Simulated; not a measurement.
Species: Hs. Configuration: [Rn] 5f14 6d6 7s2. All-electron calculation, Dirac Kohn-Sham, PBEsol, spin-unpolarised, spherical densities, finite nucleus; open shells are shared between the two j in proportion to 2j + 1; Fermi nuclear charge, rms radius 5.97 fm (estimated from 0.836 A^(1/3) + 0.57 fm). Program: a radial shooting solver on a logarithmic mesh with Libxc functionals.

Normalised radial functions P(r) = r R(r) (large component), r in bohr:

r	5f5/2	5f7/2	7s1/2
0.001197	0.0000	0.0000	0.0454
0.001635	0.0000	0.0000	0.0514
0.002233	0.0000	0.0000	0.0565
0.003051	0.0000	0.0000	0.0593
0.004168	0.0000	0.0000	0.0580
0.005695	0.0001	0.0000	0.0500
0.007842	0.0002	0.0002	0.0321
0.01071	0.0007	0.0005	0.0038
0.01464	0.0020	0.0015	-0.0329
0.02	0.0055	0.0044	-0.0688
0.02732	0.0149	0.0124	-0.0849
0.03732	0.0384	0.0333	-0.0584
0.05139	0.0939	0.0840	0.0193
0.07021	0.2025	0.1858	0.1021
0.09592	0.3804	0.3570	0.1021
0.131	0.5913	0.5670	-0.0259
0.179	0.6964	0.6849	-0.1557
0.2446	0.4881	0.5041	-0.0731
0.3368	-0.1309	-0.0864	0.1711
0.4601	-0.8576	-0.8083	0.1738
0.6286	-1.2348	-1.2103	-0.1518
0.8588	-1.0861	-1.0945	-0.3380
1.173	-0.6662	-0.6914	-0.0600
1.616	-0.2860	-0.3084	0.4328
2.207	-0.0880	-0.0997	0.6876
3.016	-0.0179	-0.0218	0.6042
4.12	-0.0021	-0.0029	0.3490
5.628	-0.0001	-0.0002	0.1329
7.689	0.0000	0.0000	0.0313

5f5/2: eigenvalue -44.810 eV, 1 radial node at r = 0.318 bohr, <r> = 0.794 bohr, 90 % of the charge inside 1.21 bohr. 5f7/2: eigenvalue -40.318 eV, 1 radial node at r = 0.324 bohr, <r> = 0.814 bohr, 90 % of the charge inside 1.25 bohr. 7s1/2: eigenvalue -7.764 eV, 6 radial nodes at r = 0.0111, 0.0481, 0.125, 0.270, 0.552, 1.22 bohr, <r> = 2.78 bohr, 90 % of the charge inside 4.09 bohr.

Run time: the run behind this took 0.21 s (wall time) on one thread of Arm Neoverse V2. The host was shared, so the time is rough.
